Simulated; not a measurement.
Ionisation ladder of lawrencium, from Lr44+ to Lr65+. Each ion is in the ground configuration listed by NIST, and IE = E(next ion) - E(this ion). All-electron calculation, Dirac Kohn-Sham, BLYP, spin-unpolarised, spherical densities, finite nucleus; open shells fill j = l - 1/2 first; Fermi nuclear charge, rms radius 5.95 fm (estimated from 0.836 A^(1/3) + 0.57 fm). Program: a radial shooting solver on a logarithmic mesh with Libxc functionals.

Lr44+: configuration [Kr] 4d10 4f13; E (hartree) -36637.0826; IE, Delta-SCF (eV) 2246.1; -e(HOMO) (eV) 2206.3; HOMO 4f7/2; <r> HOMO (bohr) 0.276; IE, NIST (eV) 2100; kind theory; error (eV) +146.1
Lr45+: configuration [Kr] 4d10 4f12; E (hartree) -36554.5385; IE, Delta-SCF (eV) 2326.5; -e(HOMO) (eV) 2286.1; HOMO 4f7/2; <r> HOMO (bohr) 0.274; IE, NIST (eV) 2190; kind theory; error (eV) +136.5
Lr46+: configuration [Kr] 4d10 4f11; E (hartree) -36469.0426; IE, Delta-SCF (eV) 2407.8; -e(HOMO) (eV) 2367.0; HOMO 4f7/2; <r> HOMO (bohr) 0.272; IE, NIST (eV) 2290; kind theory; error (eV) +117.8
Lr47+: configuration [Kr] 4d10 4f10; E (hartree) -36380.5572; IE, Delta-SCF (eV) 2490.2; -e(HOMO) (eV) 2448.8; HOMO 4f7/2; <r> HOMO (bohr) 0.270; IE, NIST (eV) 2380; kind theory; error (eV) +110.2
Lr48+: configuration [Kr] 4d10 4f9; E (hartree) -36289.0443; IE, Delta-SCF (eV) 2573.6; -e(HOMO) (eV) 2531.7; HOMO 4f7/2; <r> HOMO (bohr) 0.267; IE, NIST (eV) 2470; kind theory; error (eV) +103.6
Lr49+: configuration [Kr] 4d10 4f8; E (hartree) -36194.4667; IE, Delta-SCF (eV) 2658.0; -e(HOMO) (eV) 2615.6; HOMO 4f7/2; <r> HOMO (bohr) 0.265; IE, NIST (eV) 2570; kind theory; error (eV) +88.0
Lr50+: configuration [Kr] 4d10 4f7; E (hartree) -36096.7871; IE, Delta-SCF (eV) 2743.4; -e(HOMO) (eV) 2700.5; HOMO 4f7/2; <r> HOMO (bohr) 0.263; IE, NIST (eV) 2670; kind theory; error (eV) +73.4
Lr51+: configuration [Kr] 4d10 4f6; E (hartree) -35995.9687; IE, Delta-SCF (eV) 2858.8; -e(HOMO) (eV) 2814.9; HOMO 4f5/2; <r> HOMO (bohr) 0.257; IE, NIST (eV) 2780; kind theory; error (eV) +78.8
Lr52+: configuration [Kr] 4d10 4f5; E (hartree) -35890.9083; IE, Delta-SCF (eV) 2947.4; -e(HOMO) (eV) 2902.9; HOMO 4f5/2; <r> HOMO (bohr) 0.255; IE, NIST (eV) 2860; kind theory; error (eV) +87.4
Lr53+: configuration [Kr] 4d10 4f4; E (hartree) -35782.5944; IE, Delta-SCF (eV) 3036.9; -e(HOMO) (eV) 2992.0; HOMO 4f5/2; <r> HOMO (bohr) 0.253; IE, NIST (eV) 2960; kind theory; error (eV) +76.9
Lr54+: configuration [Kr] 4d10 4f3; E (hartree) -35670.9899; IE, Delta-SCF (eV) 3127.5; -e(HOMO) (eV) 3082.0; HOMO 4f5/2; <r> HOMO (bohr) 0.251; IE, NIST (eV) 3060; kind theory; error (eV) +67.5
Lr55+: configuration [Kr] 4d10 4f2; E (hartree) -35556.0582; IE, Delta-SCF (eV) 3219.0; -e(HOMO) (eV) 3173.1; HOMO 4f5/2; <r> HOMO (bohr) 0.249; IE, NIST (eV) 3150; kind theory; error (eV) +69.0
Lr56+: configuration [Kr] 4d10 4f1; E (hartree) -35437.7628; IE, Delta-SCF (eV) 3311.5; -e(HOMO) (eV) 3265.1; HOMO 4f5/2; <r> HOMO (bohr) 0.247; IE, NIST (eV) 3250; kind theory; error (eV) +61.5
Lr57+: configuration [Kr] 4d10; E (hartree) -35316.0675; IE, Delta-SCF (eV) 3743.2; -e(HOMO) (eV) 3701.2; HOMO 4d5/2; <r> HOMO (bohr) 0.273; IE, NIST (eV) 3741; kind theory; error (eV) +2.2
Lr58+: configuration [Kr] 4d9; E (hartree) -35178.5068; IE, Delta-SCF (eV) 3827.6; -e(HOMO) (eV) 3785.3; HOMO 4d5/2; <r> HOMO (bohr) 0.272; IE, NIST (eV) 3821; kind theory; error (eV) +6.6
Lr59+: configuration [Kr] 4d8; E (hartree) -35037.8436; IE, Delta-SCF (eV) 3912.6; -e(HOMO) (eV) 3870.0; HOMO 4d5/2; <r> HOMO (bohr) 0.271; IE, NIST (eV) 3906; kind theory; error (eV) +6.6
Lr60+: configuration [Kr] 4d7; E (hartree) -34894.0570; IE, Delta-SCF (eV) 3998.2; -e(HOMO) (eV) 3955.3; HOMO 4d5/2; <r> HOMO (bohr) 0.269; IE, NIST (eV) 3996; kind theory; error (eV) +2.2
Lr61+: configuration [Kr] 4d6; E (hartree) -34747.1267; IE, Delta-SCF (eV) 4084.3; -e(HOMO) (eV) 4041.1; HOMO 4d5/2; <r> HOMO (bohr) 0.268; IE, NIST (eV) 4082; kind theory; error (eV) +2.3
Lr62+: configuration [Kr] 4d5; E (hartree) -34597.0326; IE, Delta-SCF (eV) 4170.9; -e(HOMO) (eV) 4127.5; HOMO 4d5/2; <r> HOMO (bohr) 0.267; IE, NIST (eV) 4165; kind theory; error (eV) +5.9
Lr63+: configuration [Kr] 4d4; E (hartree) -34443.7548; IE, Delta-SCF (eV) 4366.7; -e(HOMO) (eV) 4321.7; HOMO 4d3/2; <r> HOMO (bohr) 0.258; IE, NIST (eV) 4360; kind theory; error (eV) +6.7
Lr64+: configuration [Kr] 4d3; E (hartree) -34283.2827; IE, Delta-SCF (eV) 4456.9; -e(HOMO) (eV) 4411.7; HOMO 4d3/2; <r> HOMO (bohr) 0.256; IE, NIST (eV) 4448; kind theory; error (eV) +8.9
Lr65+: configuration [Kr] 4d2; E (hartree) -34119.4948; IE, Delta-SCF (eV) 4547.7; -e(HOMO) (eV) 4502.2; HOMO 4d3/2; <r> HOMO (bohr) 0.255; IE, NIST (eV) 4540; kind theory; error (eV) +7.7

Reference values: NIST Atomic Spectra Database (exp. = measured, semi-emp. = semi-empirical, theory = theoretical value adopted there). The ionisation energy per charge of the ion left behind rises most, in proportion, at Lr57+ ([Kr] 4d10), from 58.096 to 64.538 eV. Spin polarisation and multiplet splitting are left out, so open shells lie too high by an amount that depends on their filling.

Beside tabulated values, note that spin-unpolarised runs miss the spin-polarisation part of the exchange energy of open shells.

Time and hardware: 23 timed runs behind this took 0.1 to 0.13 s of wall time each (median 0.11 s), on one thread (processor not recorded).
